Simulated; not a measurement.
Cost and result up the ladder for Cu2(O2CCF3)4(NCMe)2 (C₁₂H₆Cu₂F₁₂N₂O₈) (42 atoms). Charge 0, multiplicity 3. Geometry: PBE-D4/def2-SVP.

Cartesian coordinates in Å:
```
Cu -0.501 -1.062 -0.778
N -1.855 -1.883 -2.274
C -2.294 -1.313 -3.196
C -2.785 -0.520 -4.306
Cu 1.138 0.360 0.742
N 2.146 1.568 2.249
C 1.653 2.042 3.198
C 0.947 2.588 4.341
O -1.985 -0.290 0.354
C -1.679 0.283 1.434
C -2.893 0.701 2.314
F -2.497 1.330 3.440
F -3.691 1.539 1.624
F -3.607 -0.382 2.666
O -0.540 0.565 1.892
O -0.529 0.655 -1.887
C -0.103 1.742 -1.412
C -0.379 3.016 -2.263
F 0.782 3.541 -2.694
F -1.021 3.937 -1.523
F -1.141 2.737 -3.341
O 0.526 1.951 -0.340
O -0.209 -2.502 0.584
C 0.723 -2.384 1.424
C 0.945 -3.597 2.374
F 0.367 -4.708 1.900
F 2.256 -3.831 2.545
F 0.400 -3.309 3.577
O 1.489 -1.403 1.637
O 1.188 -1.598 -1.720
C 2.261 -0.968 -1.508
C 3.447 -1.391 -2.424
F 4.489 -0.559 -2.302
F 3.055 -1.402 -3.713
F 3.846 -2.635 -2.087
O 2.507 -0.072 -0.656
H -3.892 -0.468 -4.294
H -2.369 0.504 -4.198
H -2.453 -0.948 -5.272
H 1.358 2.182 5.286
H 1.021 3.693 4.358
H -0.119 2.293 4.251
```

The program on 2 threads of AMD EPYC 7R13 on a shared host and a share (18 GiB) of an NVIDIA H100 80GB HBM3. Times are rough, and most runs start from the orbitals of an earlier one. PBE0-D4/def2-SVP serves as the yardstick here, not as an exact answer. Differences are given only for rows in sets of like size (and for xTB, whose basis is part of the method), since another set adds its own error. Binding counts from free atoms at the same level (Cu doublet, N quartet, C triplet, O triplet, F doublet, H doublet; other spins of the atoms weren't run), without zero-point energy or a counterpoise term.

Single mean-field runs in def2-SVP, def2-mTZVP are fitted with def2-universal-jkfit.

Run but left out: HF/STO-3G (⟨S²⟩ 3.93, where a pure state has 2.00).

```
                         level  functions  binding energy per atom (eV)  difference from PBE0-D4/def2-SVP (eV)
 PBE-D4/def2-SVP (with forces)        568                          5.08                                   0.27
          r2SCAN-D4/def2-mTZVP        770                          4.69                                      –
            revPBE-D4/def2-SVP        568                          4.89                                   0.07
           r2SCANh-D4/def2-SVP        568                          4.76                                  -0.05
PBE0-D4/def2-SVP (with forces)        568                          4.81                                   0.00
            r2SCAN-D4/def2-SVP        568                          4.85                                   0.03
```

Question: Estimate how long each takes.

Answer: revPBE-D4/def2-SVP 11 s; PBE-D4/def2-SVP (with forces) 12 s; r2SCAN-D4/def2-SVP 13 s; PBE0-D4/def2-SVP (with forces) 14 s; r2SCAN-D4/def2-mTZVP 17 s; r2SCANh-D4/def2-SVP 19 s. On shared hardware such times vary by a factor of up to 3.
